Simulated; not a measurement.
Reactions of CH$_{4}$ClF$_{2}$NSi, SMILES `NC(F)[SiH](F)Cl`.

Isolated molecules relaxed with PBE0-D4/def2-TZVP; ΔE leaves out vibrations. CBS: MP2 limit from def2 TZ/QZ plus the TZ coupled-cluster correction, frozen cores. This one scheme is used for every species. For Ge outer-core shells are correlated without core-valence functions, which leaves a few kJ/mol of doubt a bond. Scalar relativity is left out up to krypton. Each species was taken in one conformer, which may not be the lowest.

Task: Order these by ΔE at CCSD(T)/CBS, lowest first. (An estimate is asked.)
A. `N[C@@H](F)[Si@@H](F)Cl` + `OCF` → `NC(F)OCF` + `F[SiH2]Cl`
B. `N[C@@H](F)[Si@@H](F)Cl` + `[OH][GeH3]` → `F[SiH](Cl)[O][GeH3]` + `NCF`
C. `N[C@@H](F)[Si@@H](F)Cl` → `[CH]F` + `N[SiH](F)Cl`
D. `N[C@@H](F)[Si@@H](F)Cl` + H₂ → `F[SiH2]Cl` + `NCF`
E. `N[C@@H](F)[Si@@H](F)Cl` + CH₄ → `C[C@H](F)[Si@H](F)Cl` + NH₃

Result: B (-38.9 kcal/mol), D (-9.3 kcal/mol), E (-0.2 kcal/mol), A (+3.5 kcal/mol), C (+65.5 kcal/mol).

Largest T1 diagnostic: 0.018, for `[CH]F`.

Wall-clock times of runs on species here: PBE0-D4/def2-TZVP vibrational analysis (12 runs), 0.15 s to 3.1 min each. They ran on 2 to 4 threads of various AMD EPYC, Arm Neoverse and Intel Xeon processors (where recorded). Some shared hosts; development build.
